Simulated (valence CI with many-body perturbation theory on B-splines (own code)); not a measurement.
The numbers below are computed, except where a source is named.
Ladder of approximations for Lv¹⁰⁰⁺

Level of theory: configuration interaction combined with many-body perturbation theory (CI+MBPT): six valence electrons over a frozen Dirac-Fock core [Ne], radial functions for each j: 9 s, 9 p, 8 d, 6 f, 3 g, 1 h, with the one-electron correlation potential Σ1, the two-electron term Σ2, the three-electron term Σ3, Breit, model QED; selected CI, second order for the rest, scaled by the run's own slope (own B-spline code, finite nucleus).

No measured spectrum was set against this ion. As an estimate, large intervals hold to a few tenths of a per cent, small ones and those within an open d or f shell to about a per cent. Among the levels kept, up to 1800 cm⁻¹ of a level comes from second order outside the variational space, and about a tenth of that is noise between levels of different J, which matters for small intervals. The start configuration was taken from a lighter ion of the sequence.

Each rung adds one term. CI alone is the Dirac-Coulomb CI over the frozen core; QED comes last and gives the full result, which names the levels. Energies are above (3s^2 3p1/2^2 3p3/2^2) J=2 on the same rung, in eV.

Levels are named by their leading jj configuration (3d3/2^4 stands for four electrons in 3d with j = 3/2), which in mixed levels can hold well under half, so a name can repeat and another be missing. Letters in brackets count levels of one name in rising energy.

```
                             Level  CI alone     Σ1     Σ2     Σ3   Breit     QED    Full
        (3s^2 3p1/2^2 3p3/2^2) J=0      33.5   0.00  -0.04  -0.07   +2.69   -0.02    36.1
    (3s^2 3p1/2^2 3p3/2 3d3/2) J=2     433.9  -0.46  -0.52  -0.62   +1.41   -7.60   426.1
    (3s^2 3p1/2^2 3p3/2 3d3/2) J=3     451.3  -0.46  -0.52  -0.67   -0.87   -7.60   441.2
    (3s^2 3p1/2^2 3p3/2 3d3/2) J=1     450.1  -0.46  -0.57  -0.66   +2.06   -7.60   442.9
    (3s^2 3p1/2^2 3p3/2 3d3/2) J=0     448.4  -0.46  -0.45  -0.60   +4.83   -7.60   444.2
        (3s^2 3p1/2^2 3d3/2^2) J=2     886.5  -0.91  -1.06  -1.33   +3.03  -15.18   871.1
        (3s^2 3p1/2^2 3d3/2^2) J=0     929.9  -0.91  -1.00  -1.40   +8.00  -15.16   919.4
    (3s^2 3p1/2^2 3p3/2 3d5/2) J=4    1081.3  +0.03  -0.37  -0.71  -11.88   -6.34  1062.0
    (3s^2 3p1/2^2 3p3/2 3d5/2) J=2    1097.7  +0.03  -0.59  -0.81   -9.90   -6.36  1080.1
    (3s^2 3p1/2^2 3p3/2 3d5/2) J=3    1128.5  +0.03  -0.83  -1.05  -10.97   -6.36  1109.3
    (3s^2 3p1/2^2 3p3/2 3d5/2) J=1    1147.1  +0.03  -0.72  -1.09   -7.48   -6.36  1131.5
    (3s^2 3p1/2^2 3d3/2 3d5/2) J=3    1544.8  -0.43  -1.19  -1.50   -9.08  -13.94  1518.6
    (3s^2 3p1/2^2 3d3/2 3d5/2) J=2    1563.1  -0.43  -1.18  -1.54   -8.27  -13.95  1537.7
    (3s^2 3p1/2^2 3d3/2 3d5/2) J=4    1572.4  -0.43  -1.12  -1.60  -12.93  -13.94  1542.4
    (3s^2 3p1/2^2 3d3/2 3d5/2) J=1    1571.4  -0.43  -1.21  -1.56   -4.20  -13.95  1550.1
        (3s^2 3p1/2^2 3d5/2^2) J=4    2217.8  +0.06  -1.28  -1.72  -22.01  -12.71  2180.2
        (3s^2 3p1/2^2 3d5/2^2) J=2    2233.1  +0.06  -1.29  -1.73  -18.25  -12.71  2199.2
        (3s^2 3p1/2^2 3d5/2^2) J=0    2273.7  +0.06  -1.11  -1.76  -13.18  -12.70  2245.1
          (3s^2 3p1/2 3p3/2^3) J=1    3676.8  +0.89  +0.94  -0.19  -39.33   -0.87  3638.3
          (3s^2 3p1/2 3p3/2^3) J=2    3691.9  +0.89  +0.84  -0.24  -41.45   -0.87  3651.0
          (3s 3p1/2^2 3p3/2^3) J=2    4035.1  +0.33  +0.46  +0.06  -19.73  -18.92  3997.3
(3s^2 3p1/2 3p3/2^2 3d3/2) J=1 [a]    4064.2  +0.38  +0.48  -0.22  -28.31  -12.81  4023.7
(3s^2 3p1/2 3p3/2^2 3d3/2) J=2 [a]    4090.9  +0.44  +0.51  -0.63  -40.39   -8.86  4041.9
    (3s^2 3p1/2 3p3/2^2 3d3/2) J=0    4093.5  +0.44  +0.52  -0.64  -39.81   -8.49  4045.5
(3s^2 3p1/2 3p3/2^2 3d3/2) J=1 [b]    4098.3  +0.41  +0.33  -0.54  -33.80  -12.22  4052.5
(3s^2 3p1/2 3p3/2^2 3d3/2) J=3 [a]    4105.4  +0.44  +0.49  -0.69  -43.92   -8.46  4053.2
    (3s^2 3p1/2 3p3/2^2 3d3/2) J=4    4116.3  +0.44  +0.50  -0.74  -46.90   -8.45  4061.2
(3s^2 3p1/2 3p3/2^2 3d3/2) J=2 [b]    4140.7  +0.44  +0.39  -0.75  -40.66   -8.63  4091.5
(3s^2 3p1/2 3p3/2^2 3d3/2) J=3 [b]    4173.5  +0.44  -0.13  -0.88  -42.31   -8.50  4122.1
(3s^2 3p1/2 3p3/2^2 3d3/2) J=2 [c]    4189.2  +0.43  -0.38  -0.84  -37.79   -9.97  4140.7
(3s^2 3p1/2 3p3/2^2 3d3/2) J=1 [c]    4201.3  +0.43  -0.36  -0.85  -36.71   -9.52  4154.3
```

The middle columns are the shifts that each term adds.

Question: How does the ionisation energy move along the ladder, and which term matters most?

Answer: CI alone 17302, + Σ1 17303, + Σ2 17304, + Σ3 17302, + Breit 17281, + QED 17274 eV. The largest step is Breit, -21 eV.

Cost: the calculation behind this took 7.2 min of wall time on one thread of Intel Xeon at 2.3 GHz. The host was shared, so the time is rough.
